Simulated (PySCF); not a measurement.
A series of related compounds: Cu(NCMe)Cl, C₂H₃ClCuN; Cu(NCMe)(OH) (SMILES CC#[N]->[Cu][OH]); SMILES CC#[N]->[Cu][C](F)(F)F, C₃H₃CuF₃N; Cu(NCMe)Br (CC#[N]->[Cu][Br], C₂H₃BrCuN); SMILES CC#[N]->[Cu][S]C, C₃H₆CuNS; `CC#[N]->[Cu][O]C`, C₃H₆CuNO.

[PySCF 2.14.0 with density-fitted response routines: GIAO B3LYP/pcSseg-1 (pcSseg-2 on Cu) shieldings; geometry: PBE0-D3(BJ)/def2-SVP; in vacuum; fast rotation and ring inversion assumed for equivalent nuclei; one conformer; non-relativistic Hamiltonian]

Referencing at the same level of theory: 15N (σref 263.54) vs NH3.

(1) How does the 63Cu shielding change along the series?

(2) How does the 15N shift change along the series?

## Answers

(1) 
| compound | change | σ (ppm) | HOMO–LUMO gap (eV) |
| --- | --- | --- | --- |
| Cu(NCMe)Cl | base | 874 | 5.15 |
| Cu(NCMe)(OH) | anion: Cl to OH | 477 | 4.48 |
| Cu(NCMe)(CF3) | anion: Cl to CF3 | 1017 | 4.78 |
| Cu(NCMe)Br | anion: Cl to Br | 952 | 4.80 |
| Cu(NCMe)(SMe) | anion: Cl to SMe | 921 | 3.64 |
| Cu(NCMe)(OMe) | anion: Cl to OMe | 622 | 4.06 |

(2) 
```json
{"compound": "Cu(NCMe)Cl", "change": "base", "δ (ppm)": "230.5", "HOMO–LUMO gap (eV)": "5.15"}
{"compound": "Cu(NCMe)(OH)", "change": "anion: Cl to OH", "δ (ppm)": "236.1", "HOMO–LUMO gap (eV)": "4.48"}
{"compound": "Cu(NCMe)(CF3)", "change": "anion: Cl to CF3", "δ (ppm)": "236.5", "HOMO–LUMO gap (eV)": "4.78"}
{"compound": "Cu(NCMe)Br", "change": "anion: Cl to Br", "δ (ppm)": "230.3", "HOMO–LUMO gap (eV)": "4.80"}
{"compound": "Cu(NCMe)(SMe)", "change": "anion: Cl to SMe", "δ (ppm)": "232.8", "HOMO–LUMO gap (eV)": "3.64"}
{"compound": "Cu(NCMe)(OMe)", "change": "anion: Cl to OMe", "δ (ppm)": "233.4", "HOMO–LUMO gap (eV)": "4.06"}
```

Relativistic effects, spin–orbit coupling among them, are left out; they matter for Br and for the light atoms bonded to it.

Cost: 6 timed runs behind this (B3LYP/pcSseg-1 Cu:pcSseg-2 NMR shielding; inputs of 8 to 12 atoms) took 14 to 38 s of wall time each (median 29 s), on one thread of various Arm Neoverse processors. The hosts were shared with other jobs, which can slow a run.
